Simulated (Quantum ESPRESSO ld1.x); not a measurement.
Rn, configuration [Rn].

All-electron calculation, Dirac Kohn-Sham, exchange-only PBE, spin-unpolarised, spherical densities, point nucleus. Program: ld1.x of Quantum ESPRESSO 7.5.

Energy parts (eV):
part                energy
total              -642626
kinetic             763039
electron-nucleus  -1638956
Hartree             244695
exchange            -11404

Orbitals (lengths in bohr, moments of r in powers of bohr; <r^-3> diverges for s and p1/2; r(90%) holds 90 % of the orbital's charge):
orbital  occ.  eigenvalue (eV)  r(90%)  <r^-3>      <r^2>   <1/r>
1s1/2       2         -98455.9  0.0277       -  0.0003148   109.5
2s1/2       2         -17909.3  0.0984       -   0.004692   27.30
2p1/2       2         -17226.3  0.0857       -   0.003277   27.21
2p3/2       4         -14474.4  0.0982   27700   0.004452   21.08
3s1/2       2         -4390.15   0.240       -    0.03036   9.983
3p1/2       2         -4081.41   0.231       -    0.02747   9.884
3p3/2       4         -3458.99   0.255    6674    0.03371   8.273
3d3/2       4         -2959.91   0.229    1178    0.02553   8.175
3d5/2       6         -2829.65   0.236   940.5    0.02721   7.830
4s1/2       2         -1045.19   0.511       -     0.1435   4.258
4p1/2       2         -909.324   0.517       -     0.1446   4.145
4p3/2       4         -752.860   0.567    1689     0.1742   3.589
4d3/2       4         -533.616   0.583   274.6     0.1777   3.400
4d5/2       6         -504.483   0.599   213.7     0.1876   3.279
4f5/2       6         -218.278   0.635   49.64     0.1938   2.974
4f7/2       8         -211.238   0.644   46.82     0.1993   2.928
5s1/2       2         -199.571    1.09       -     0.6626   1.823
5p1/2       2         -150.405    1.16       -     0.7409   1.705
5p3/2       4         -117.693    1.28   349.8     0.9029   1.501
5d3/2       4         -47.4613    1.57   42.50      1.284   1.247
5d5/2       6         -43.0488    1.62   32.43      1.372   1.202
6s1/2       2         -20.7492    2.70       -      3.940  0.6988
6p1/2       2          -9.4059    3.35       -      5.810  0.5765
6p3/2       4          -5.9043    4.00   34.30      8.111  0.4856

The highest occupied level is 6p3/2 at -5.904 eV. The density falls to 0.001 e/bohr^3 at r = 4.65 bohr.

The calculation behind this needed 0.81 s of wall time on one thread (processor not recorded).
